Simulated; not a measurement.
BeMeEt (C₃H₈Be). Charge 0, multiplicity 1. Geometry relaxed at PBE-D4/def2-SVP.

```xyz
12

Be    0.367    0.218    0.676
C     0.249    1.139    2.079
H    -0.608    0.828    2.718
H     0.101    2.221    1.862
H     1.157    1.068    2.717
C     0.484   -0.706   -0.734
C    -0.716   -0.662   -1.704
H     0.686   -1.765   -0.442
H     1.411   -0.399   -1.277
H    -0.562   -1.294   -2.605
H    -1.652   -1.016   -1.223
H    -0.918    0.368   -2.068
```

(1) Estimate the harmonic wavenumbers at RKS PBE-D4/def2-SVP (unscaled). Is this a minimum?

Answers

(1) 13, 108, 150, 262, 331, 516, 518, 663, 693, 896, 926, 981, 1069, 1174, 1197, 1238, 1343, 1363, 1368, 1369, 1423, 1435, 2924, 2948, 2951, 2965, 3025, 3035, 3035, 3038 cm⁻¹. Yes, no mode is imaginary beyond noise. Zero-point energy 256.9 kJ/mol. Hardware: 4 threads of Arm Neoverse V2 on a shared host. Wall time 35 s.
